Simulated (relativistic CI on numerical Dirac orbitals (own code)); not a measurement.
# One change at a time: Mt10+

Base calculation: Dirac-Coulomb-Breit CI, KLI orbitals optimised for each configuration, a model potential for QED, unscaled Slater integrals.

CI space (outside the closed core [Xe] 4f14 5d10): 5f¹³6s²6p⁶, 5f¹⁴6s²6p⁵, 5f¹³6s²6p⁵6d, 5f¹⁴6s6p⁶, 5f¹³6s²6p⁵6f, 5f¹²6s²6p⁶6d, 5f¹³6s6p⁶6d, 5f¹³6s²6p⁵7s, 5f¹²6s²6p⁶5g, 5f¹²6s²6p⁶7s, 5f¹³6s²6p⁵6g, 5f¹³6s²6p⁵7p, 5f¹²6s²6p⁶7p, 5f¹³6s6p⁶6f, 5f¹³6s²6p⁵7d, 5f¹¹6s²6p⁶6d7p, 5f¹²6s²6p⁶7d, 5f¹³6s²6p⁵8s, 5f¹³6s²6p⁵5g, 5f¹⁴6p⁶6d. Double excitations out of closed p, d and f shells are left out; levels of such configurations are missing from the list, as are those of other unlisted configurations, and high levels can miss mixing partners.

The lowest level and the first level of each name with at least 55 % of one term (blank where a level has no safe partner in the second run):

| Level | Base (cm⁻¹) | Shift (cm⁻¹) |
| --- | --- | --- |
| 5f¹⁴6s²6p⁵ ²P°3/2 | 0 | 0 |
| 5f¹³6s²6p⁶ ²F°7/2 | 106197 | +188567 |
| 5f¹³6s²6p⁶ ²F°5/2 | 145471 | +149293 |
| 5f¹⁴6s²6p⁵ ²P°1/2 | 316988 | -316988 |
| 5f¹³6s²6p⁵6d ⁴D7/2 | 452963 | +165236 |
| 5f¹³6s²6p⁵6d ⁴I15/2 | 493439 | +136349 |
| 5f¹³6s²6p⁵6d ⁴H13/2 | 498995 | +131010 |
| 5f¹³6s²6p⁵6d ⁴D1/2 | 523429 |  |

At this charge transitions that keep the count of f electrons are usually good to a few per cent. Levels and lines within the n = 5 or 6 shells can be off by up to 10 % or somewhat more, and those that change n by about 2 %, since core polarisation is missing. Levels that differ in their count of f electrons can be misplaced by several ten thousand cm⁻¹, since the correlation energy of f electrons is missing or only estimated; rates across such gaps can be off by orders of magnitude. The computed lowest level isn't the tabulated ground level, which NIST ASD gives as 5f13 2F°7/2; for such ions that label comes from theory and may be the wrong one.

Task: One thing was changed in a second run, which moved the levels as shown. Which?
A. configuration mixing switched off
B. Breit term removed
C. QED terms removed
D. valence Slater integrals scaled by 0.9
E. non-relativistic limit
F. only the first 3 configurations

Result: E. Non-relativistic limit. Without relativity the fine structure collapses and s electrons lose their extra binding.

LS names give the leading component of a level, which can be under half, so a name can repeat, a term be missing and a line seem to break the LS rules.

Run times: of two timed runs behind this, the shorter took 6.2 s of wall time and the longer 8.1 s, on one thread of Intel Xeon Platinum 8375C (Ice Lake). The hosts were shared with other jobs, which can slow a run.
